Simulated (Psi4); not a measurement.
H$_{5}$InO$_{2}$S (SMILES S.[OH][InH][OH]), singlet, at a GFN2-xTB geometry (such geometries of metal compounds can be far from the true shape) (core potentials on In); PBE/def2-TZVPP in Psi4.

Input for Psi4:
```
memory 2 GB

molecule {
0 1
In    0.50656489    0.18499341   -0.28487438
H     1.84330100   -0.38932238   -1.11360221
O     0.60687099    0.79173294    1.58775708
H     1.28212955    1.41885052    1.83122819
O    -1.03746639    0.99409931   -1.20479709
H    -0.88104891    1.68506996   -1.84246621
S    -1.27467873   -1.53871526    0.63906286
H    -1.12808705   -0.78294906    1.72139227
H    -2.09835119   -0.66353997    0.07360684
}

set {
  basis def2-tzvpp
}

energy('pbe')
print_variables()
```

Output, abridged:

```
   => Loading Basis Set <=

    Name: DEF2-TZVPP
    Role: ORBITAL
    Keyword: BASIS

    !!!  WARNING: ECP capability is in beta. Please check occupations closely.  !!!

         ---------------------------------------------------------
                                   SCF
               by Justin Turney, Rob Parrish, Andy Simmonett
                          and Daniel G. A. Smith
                              RKS Reference
         ---------------------------------------------------------

  ==> Geometry <==

    Molecular point group: c1
    Full point group: C1

    Geometry (in Angstrom), charge = 0, multiplicity = 1:

       Center              X                  Y                   Z               Mass
    ------------   -----------------  -----------------  -----------------  -----------------
         IN           0.454499537076     0.174646687699    -0.254966571054   114.903878776000
         H            1.791235647076    -0.399669102301    -1.083694401054     1.007825032230
         O            0.554805637076     0.781386217699     1.617664888946    15.994914619570
         H            1.230064197076     1.408503797699     1.861135998946     1.007825032230
         O           -1.089531742924     0.983752587699    -1.174889281054    15.994914619570
         H           -0.933114262924     1.674723237699    -1.812558401054     1.007825032230
         S           -1.326744082924    -1.549061982301     0.668970668946    31.972071174400
         H           -1.180152402924    -0.793295782301     1.751300078946     1.007825032230
         H           -2.150416542924    -0.673886692301     0.103514648946     1.007825032230

  Running in c1 symmetry.

  Rotational constants: A =      0.12682  B =      0.07374  C =      0.05886 [cm^-1]
  Rotational constants: A =   3801.96965  B =   2210.64301  C =   1764.51948 [MHz]
  Nuclear repulsion =  274.788688499510897

  Charge       = 0
  Multiplicity = 1
  Electrons    = 58
  Nalpha       = 29
  Nbeta        = 29

  ==> Algorithm <==

  SCF Algorithm Type is DF.
  DIIS enabled.
  MOM disabled.
  Fractional occupation disabled.
  Guess Type is SAD.
  Energy threshold   = 1.00e-06
  Density threshold  = 1.00e-06
  Integral threshold = 1.00e-12

  ==> Primary Basis <==

  Basis Set: DEF2-TZVPP
    Blend: DEF2-TZVPP
    Number of shells: 82
    Number of basis functions: 224
    Number of Cartesian functions: 254
    Spherical Harmonics?: true
    Max angular momentum: 3

  Core potential: DEF2-TZVPP
    Number of shells: 4
    Number of ECP primitives: 18
    Number of ECP core electrons: 28
    Max angular momentum: 3

  ==> DFT Potential <==

   => LibXC <=

    Version 7.1.2
    S. Lehtola, C. Steigemann, M. J. T. Oliveira, and M. A. L. Marques,  SoftwareX 7, 1–5 (2018) (10.1016/j.softx.2017.11.002)

   => Composite Functional: PBE <=

    PBE GGA Exchange-Correlation Functional

    J.P. Perdew et. al., Phys. Rev. Lett., 77(18), 3865-3868, 1996

    Deriv               =              1
    GGA                 =           TRUE
    Meta                =          FALSE

    Exchange Hybrid     =          FALSE
    MP2 Hybrid          =          FALSE

   => Exchange Functionals <=

    1.0000     XC_GGA_X_PBE

   => Correlation Functionals <=

    1.0000     XC_GGA_C_PBE

   => LibXC Density Thresholds  <==

    XC_GGA_C_PBE:  1.00E-12
    XC_GGA_X_PBE:  1.00E-15

   => Molecular Quadrature <=

    Radial Scheme          =       TREUTLER
    Pruning Scheme         =           NONE
    Nuclear Scheme         =       TREUTLER

    Blocking Scheme        =         OCTREE
    BS radius alpha        =              1
    Pruning alpha          =              1
    Radial Points          =             75
    Spherical Points       =            302
    Total Points           =         195495
    Total Blocks           =           1520
    Max Points             =            255
    Max Functions          =            215
    Weights Tolerance      =       1.00E-15

[...]
    wK tasked:                   No
    Algorithm:                 Core
    Schwarz Cutoff:           1E-12
    Mask sparsity (%):       7.2425
    Fitting Condition:        1E-10

   => Auxiliary Basis Set <=

  Basis Set: (DEF2-TZVPP AUX)
    Blend: DEF2-UNIVERSAL-JKFIT
    Number of shells: 164
    Number of basis functions: 590
    Number of Cartesian functions: 750
    Spherical Harmonics?: true
    Max angular momentum: 5

  Minimum eigenvalue in the overlap matrix is 1.7820579631E-03.
  Reciprocal condition number of the overlap matrix is 2.9731089498E-04.
    Using symmetric orthogonalization.

  ==> Pre-Iterations <==

  SCF Guess: Superposition of Atomic Densities via on-the-fly atomic UHF (no occupation information).

   -------------------------
    Irrep   Nso     Nmo
   -------------------------
     A        224     224
   -------------------------
    Total     224     224
   -------------------------

  ==> Iterations <==

                           Total Energy        Delta E     RMS |[F,P]|

   @DF-RKS iter SAD:  -740.30343678797112   -7.40303e+02   0.00000e+00
   @DF-RKS iter   1:  -740.74048870753631   -4.37052e-01   6.56010e-03 ADIIS/DIIS
   @DF-RKS iter   2:  -729.80455416883012    1.09359e+01   1.64903e-02 ADIIS/DIIS
   @DF-RKS iter   3:  -741.32006650393134   -1.15155e+01   2.90326e-03 ADIIS/DIIS
   @DF-RKS iter   4:  -741.50970842523259   -1.89642e-01   1.47526e-03 ADIIS/DIIS
   @DF-RKS iter   5:  -741.55435279627113   -4.46444e-02   3.37374e-04 ADIIS/DIIS
   @DF-RKS iter   6:  -741.55699445604819   -2.64166e-03   1.23131e-04 ADIIS/DIIS
   @DF-RKS iter   7:  -741.55737636356889   -3.81908e-04   4.78695e-05 DIIS
   @DF-RKS iter   8:  -741.55740834835387   -3.19848e-05   2.35048e-05 DIIS
   @DF-RKS iter   9:  -741.55741735081176   -9.00246e-06   8.72896e-06 DIIS
   @DF-RKS iter  10:  -741.55741877306662   -1.42225e-06   2.09157e-06 DIIS
   @DF-RKS iter  11:  -741.55741884900965   -7.59430e-08   5.31029e-07 DIIS
  Energy and wave function converged.

  ==> Post-Iterations <==

   Electrons on quadrature grid:
      Ntotal   =   58.0000466986 ; deviation = 4.670e-05

    Orbital Energies [Eh]
    ---------------------

    Doubly Occupied:

[...]
    Virtual:

[...]
    Final Occupation by Irrep:
              A
    DOCC [    29 ]
    NA   [    29 ]
    NB   [    29 ]

  @DF-RKS Final Energy:  -741.55741884900965

   => Energetics <=

    Nuclear Repulsion Energy =            274.7886884995108971
    One-Electron Energy =               -1644.3704794150942234
    Two-Electron Energy =                 689.2185898285474650
    DFT Exchange-Correlation Energy =     -61.1942177619738743
    Empirical Dispersion Energy =           0.0000000000000000
    VV10 Nonlocal Energy =                  0.0000000000000000
    Total Energy =                       -741.5574188490096503

Computation Completed

Properties will be evaluated at   0.000000,   0.000000,   0.000000 [a0]

Properties computed using the SCF density matrix

 Multipole Moments:

 ------------------------------------------------------------------------------------
     Multipole            Electronic (a.u.)      Nuclear  (a.u.)        Total (a.u.)
 ------------------------------------------------------------------------------------

 L = 1.  Multiply by 2.5417464519 to convert [e a0] to [Debye]
 Dipole X            :         32.5367856          -32.5101061            0.0266795
 Dipole Y            :         10.7473930          -10.9224760           -0.1750829
 Dipole Z            :        -18.3797879           18.3513865           -0.0284015
 Magnitude           :                                                    0.1793669

 ------------------------------------------------------------------------------------

  Variable Map:
  ----------------------------------------------------------------------------
[...]
  Array Variable Map:
  ----------------------------------------------------------------------------
[...]
[...]
```
